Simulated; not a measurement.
The numbers below are computed, except where a source is named.
Exchange energies: the exact (Fock) value of the Kohn-Sham orbitals and density-functional approximations, as 100 (|E| - |E exact|)/|E exact|, negative where the magnitude is too small. Species: Ti4+ [Ar]; I6+ [Kr] 4d10 5s1; Te4+ [Kr] 4d10 5s2. Code: a radial shooting solver on a logarithmic mesh with Libxc functionals. Model: non-relativistic Kohn-Sham, exchange-only B88, spin-polarised, spherical densities, point nucleus. Every spin shell is full or empty, so the densities are truly spherical. Functionals are evaluated on that one density, not self-consistently.

functional,Ti4+,I6+,Te4+
exact (hartree),-39.6650,-171.885,-167.576
LDA,-7.28,-4.82,-4.80
B88,-0.02,-0.01,+0.03
RPBE,-0.09,-0.26,-0.23
OPTX,+0.22,+1.28,+1.28
AM05,-6.45,-4.48,-4.47
SOGGA,-3.29,-2.28,-2.25
G96,+0.14,+0.33,+0.36
EV93,+0.75,-0.32,-0.29
revTPSS,-0.59,-0.95,-0.92
Tao-Mo,-0.30,-0.84,-0.81

Cost: 3 timed runs behind this needed 0.11 to 0.19 s of wall time each, on one thread (processor not recorded).
